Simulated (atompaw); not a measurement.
# Building the PAW (atompaw) potential for silver (Ag) (LDA (PW92), scalar-relativistic).

Input for atompaw 4.2.0.5:

```
Ag 47
LDA-PW scalarrelativistic loggrid 1500 logderivrange -9 5 351
5 5 4 0 0 0
5 0 0
5 1 1
0 0 0
c
c
c
v
v
c
c
v
v
c
v
2
2.30 2.00 1.55 1.80
n
n
y
-0.4
n
custom rrkj vanderbiltortho sinc
3 0.5 troulliermartins
1.10
2.30
1.45
2.00
2.30
2.30
PWSCFOUT
UPFDX 0.0125d0 UPFXMIN -7.d0 UPFZMESH 47.d0
END
```

Command:

```bash
atompaw < Ag.input > Ag.log
```

The program printed (summary file):

```
Completed calculations for Ag (AE)

 Exchange-correlation type: LDA, Perdew-Wang correlation

 Radial integration grid is logarithmic
 r0 =   1.8425370E-04 h =   8.6599239E-03   n =      1500 rmax =   8.0000000E+01

 Scalar relativistic calculation

 AEatom converged in  42 iterations
   nz     =  47.00
   delta  =       3.745491488684E-16

 All Electron Orbital energies:
  n  l      occupancy      energy
  1  0      2.0000000E+00 -1.8595837E+03
  2  0      2.0000000E+00 -2.7398192E+02
  3  0      2.0000000E+00 -5.0308185E+01
  4  0      2.0000000E+00 -7.1328238E+00
  5  0      0.0000000E+00 -4.4487852E-01
  2  1      6.0000000E+00 -2.4593092E+02
  3  1      6.0000000E+00 -4.1094511E+01
  4  1      6.0000000E+00 -4.4577413E+00
  5  1      1.0000000E+00 -1.3623368E-01
  3  2      1.0000000E+01 -2.6517930E+01
  4  2      1.0000000E+01 -7.0529542E-01

 Total energy
   Total                    :   -10621.97350305681903

 ---
 Completed calculations for Ag (SC)

 Exchange-correlation type: LDA, Perdew-Wang correlation

 Radial integration grid is logarithmic
 r0 =   1.8425370E-04 h =   8.6599239E-03   n =      1500 rmax =   8.0000000E+01

 Scalar relativistic calculation

 SCatom converged in   5 iterations
   nz     =  47.00
   delta  =       7.309290352426E-17

 Valence Electron Orbital energies:
  n  l      occupancy      energy
   4  0      2.0000000E+00 -7.1328238E+00
   5  0      0.0000000E+00 -4.4487852E-01
   4  1      6.0000000E+00 -4.4577413E+00
   5  1      1.0000000E+00 -1.3623368E-01
   4  2      1.0000000E+01 -7.0529542E-01

 Total energy
   Total                    :   -10621.97350301864572
   Valence                  :     -547.00972788469892

 PAW parameters:
       lmax =            2
         rc =    2.3164608741343140
        irc =         1091
   rc_shape =    2.0167149645268041
    rc_vloc =    1.5552636970068303
    rc_core =    1.8019691426839481
   Vloc: Norm-conserving Troullier-Martins with l= 3;e=   5.0000E-01
   Projector type: RRKJ pseudization + Vanderbilt ortho.
   Sinc^2 compensation charge shape zeroed at   2.0167E+00

 Number of basis functions     6
 No.   n  nodes  l      Energy         Cp coeff         Occ
  1    4    3    0   -0.7132824E+01  0.1050733E+00  0.2000000E+01
  2    5    4    0   -0.4448785E+00  0.1837328E+01  0.0000000E+00
  3    4    2    1   -0.4457741E+01  0.1797340E+00  0.6000000E+01
  4    5    3    1   -0.1362337E+00  0.1829841E+02  0.1000000E+01
  5    4    1    2   -0.7052954E+00 -0.2675338E+02  0.1000000E+02
  6  999    2    2   -0.4000000E+00 -0.2692827E+00  0.0000000E+00

 Eigenvalues of overlap operator (in the basis of projectors):
    1        1.79547125E-01
    2        5.33587705E-01
    3        1.09868772E+00
    4        5.69810514E+01
    5        1.47304088E+03
    6        1.79131161E+03

 Orbital leakage outside PAW augmentation regions
   orb  is_core?  %out_of_sphere
   1 0    T           0.00
   2 0    T           0.00
   3 0    T           0.00
   4 0    F           0.09
   5 0    F          70.23
   2 1    T           0.00
   3 1    T           0.00
   4 1    F           0.43
   5 1    F          91.63
   3 2    T           0.00
   4 2    F           9.44

 Summary of PAW energies
   Total valence energy     :   -547.00974868557387
   Smooth energy            :    -67.12094433507272
   One center               :   -479.88880435050118
   Smooth kinetic           :     65.05658934056468
   Vloc energy              :   -116.58295811436423
   Smooth exch-corr         :    -20.30022695774512
   One-center xc            :   -267.81548296382675
```

Note: ghost state, extra bound levels that the all-electron valence spectrum of the same l lacks: d at -49.3 eV. A true bound ghost makes a file unfit for plane-wave use.

The run took about 16 s on one core of a shared server CPU.
